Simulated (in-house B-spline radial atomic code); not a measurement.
Orbital energies and mean radii along the 86-electron series, configuration [Xe] 4f14 5d10 5f6 6s2. The effective charge is n√(-2ε), a non-relativistic measure. Computed with a B-spline radial code for spherical atoms: non-relativistic Hartree-Fock, average of the configuration, point nuclei.

For ions that NIST doesn't list, the configuration is carried over from the isoelectronic series.

This level leaves out relativity, spin-orbit splitting included, which matters for heavy ions.

```csv
ion,Z,energy of 4p (Eh),mean radius of 4p (bohr),energy of 6s (Eh),mean radius of 6s (bohr),energy of 5p (Eh),mean radius of 5p (bohr),energy of 5s (Eh),mean radius of 5s (bohr),effective charge of 4p
Md15+,101,-62.364,0.32008,-10.181,1.2271,-21.078,0.66096,-23.647,0.64093,44.673
No16+,102,?,?,?,?,?,?,?,?,?
Lr17+,103,?,?,?,?,?,?,?,?,?
Rf18+,104,-71.006,0.30765,-13.038,1.1338,-25.671,0.62529,-28.431,0.60864,47.667
Db19+,105,-74.024,0.30371,-14.053,1.1062,-27.291,0.61424,-30.116,0.59857,48.67
```

**Question.** Fill in the row of No16+.

**Answer.** energy of 4p (Eh): -65.175; mean radius of 4p (bohr): 0.31583; energy of 6s (Eh): -11.102; mean radius of 6s (bohr): 1.194; energy of 5p (Eh): -22.564; mean radius of 5p (bohr): 0.64863; energy of 5s (Eh): -25.196; mean radius of 5s (bohr): 0.6298; effective charge of 4p: 45.669.

**Question.** Fill in the row of Lr17+.

**Answer.** energy of 4p (Eh): -68.056; mean radius of 4p (bohr): 0.31169; energy of 6s (Eh): -12.055; mean radius of 6s (bohr): 1.163; energy of 5p (Eh): -24.095; mean radius of 5p (bohr): 0.63674; energy of 5s (Eh): -26.791; mean radius of 5s (bohr): 0.61904; effective charge of 4p: 46.667.

**Question.** How does the screening of 4p change?

**Answer.** Z less the effective charge goes from 56.33 at Z = 101 to 56.33 at Z = 105.

Timing: 5 timed runs behind this took 0.08 to 0.28 s of wall time each (median 0.15 s), on one thread (processor not recorded).
